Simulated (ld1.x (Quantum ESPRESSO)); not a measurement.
gallium (Ga): PAW pseudisation with revPBE, scalar-relativistic reference atom.

| Quantity | Value |
| --- | --- |
| Element | Ga (Z = 31) |
| Generator | ld1.x (Quantum ESPRESSO) 7.5 |
| Type | PAW |
| Functional | revPBE |
| Relativity | scalar-relativistic |
| Frozen core | [Ar] |
| Valence charge | 13 |
| Reference configuration | 3d10 4s2 4p1 |
| Partial waves | 4s (bound): rcut 0.50, rcutus 0.70 bohr; 4s channel at -0.05 Ry: rcut 0.50, rcutus 0.70 bohr; 4p (bound): rcut 1.95, rcutus 2.25 bohr; 4p channel at 0.3 Ry: rcut 1.95, rcutus 2.25 bohr; 3d (bound): rcut 1.00, rcutus 1.35 bohr; 3d channel at -0.7 Ry: rcut 1.00, rcutus 1.35 bohr |
| Local potential | all-electron potential smoothed inside 0.85 bohr (lloc = -1) |
| Core correction | Bessel-smoothed model core inside 0.50 bohr |
| Augmentation charge | PSQ, inside the norm-conserving radii |

All-electron outer shells of the reference configuration (revPBE, scalar-relativistic, ld1.x):

```json
{"shell": "3s", "level (eV)": "-148.19", "outermost node (bohr)": "0.27", "outermost maximum (bohr)": "0.56"}
{"shell": "3p", "level (eV)": "-98.86", "outermost node (bohr)": "0.24", "outermost maximum (bohr)": "0.56"}
{"shell": "3d", "level (eV)": "-19.11", "outermost node (bohr)": "–", "outermost maximum (bohr)": "0.53"}
{"shell": "4s", "level (eV)": "-8.88", "outermost node (bohr)": "0.81", "outermost maximum (bohr)": "1.90"}
{"shell": "4p", "level (eV)": "-2.53", "outermost node (bohr)": "0.87", "outermost maximum (bohr)": "2.53"}
```

(1) Does this generation succeed?

Answers

(1) No. ld1.x (Quantum ESPRESSO) 7.5 stopped with "new_paw_hamiltonian: negative rho": the pseudo-density turned negative during the self-consistent test, most likely because a state had been found with a wrong node count and its wave set to zero before. The 4s radius of 0.70 bohr lies inside the outermost node of the all-electron wave at 0.81 bohr. Before that it printed "Warning: n=1, l=0 expected 0 nodes, found 1".

The run behind this lasted 0.42 s of wall time on one thread (processor not recorded).
